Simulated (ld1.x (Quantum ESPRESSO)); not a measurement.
**Pseudopotential generation for Ce (Z = 58): ultrasoft, PBEsol, scalar-relativistic.**

ld1.x (Quantum ESPRESSO) 7.5 input, shortened:

```
&input
   title='Ce', zed=58., rel=1, dft='PBESOL', iswitch=3,
   config='[Xe] 4f1 5d1 6s1 6p0'
 /
 &inputp
   pseudotype=3, tm=.true., lloc=-1, rcloc=0.90,
   nlcc=.true., rcore=0.70
 /
8
5S  1  0   2.00   0.00  1.90  2.25  0.0
6S  2  0   1.00   0.00  1.90  2.25  0.0
5P  2  1   6.00   0.00  2.25  2.50  0.0
6P  3  1   0.00   0.00  2.25  2.50  0.0
5D  3  2   1.00   0.00  3.30  3.70  0.0
5D  3  2   0.00   0.45  3.30  3.70  0.0
4F  4  3   1.00   0.00  0.70  0.95  0.0
4F  4  3   0.00  -0.55  0.70  0.95  0.0
 &test
   configts(1)='4f1 5s2 5p6 5d1 6s1 6p0'
 /
```

All-electron outer shells of the reference configuration (PBEsol, scalar-relativistic, ld1.x):

```json
{"shell": "4p", "level (eV)": "-216.75", "outermost node (bohr)": "0.33", "outermost maximum (bohr)": "0.62"}
{"shell": "4d", "level (eV)": "-116.34", "outermost node (bohr)": "0.31", "outermost maximum (bohr)": "0.66"}
{"shell": "5s", "level (eV)": "-46.54", "outermost node (bohr)": "0.75", "outermost maximum (bohr)": "1.37"}
{"shell": "5p", "level (eV)": "-29.13", "outermost node (bohr)": "0.81", "outermost maximum (bohr)": "1.55"}
{"shell": "4f", "level (eV)": "-11.34", "outermost node (bohr)": "–", "outermost maximum (bohr)": "0.71"}
{"shell": "5d", "level (eV)": "-8.59", "outermost node (bohr)": "0.92", "outermost maximum (bohr)": "2.12"}
{"shell": "6s", "level (eV)": "-8.52", "outermost node (bohr)": "1.81", "outermost maximum (bohr)": "3.54"}
{"shell": "6p", "level (eV)": "-5.44", "outermost node (bohr)": "2.12", "outermost maximum (bohr)": "4.38"}
```

Calculated quality:

| Property | Result |
| --- | --- |
| Configuration tests | test run stopped at test 1 of 7 (negative rho) |
| Lowest eigenvalue of the overlap operator | -3.67 (d channel); it is negative, so in a basis up to 400 Ry S is not positive definite and the file is unfit for use |

A Bessel basis up to 400 Ry misses an occupied level by 0.05 Ry, so cutoffs and ghosts were not judged. Its overlap operator is not positive definite in a basis up to 400 Ry (lowest eigenvalue s -0.16, p -0.89, d -3.67), so the file is unfit for use: the generalised eigenproblem breaks down once the basis is large enough, and its test numbers describe a broken file. The potential misses its own reference levels by up to 0.7 eV.

Generation and tests took about 1.7 s on one core of a shared server CPU.
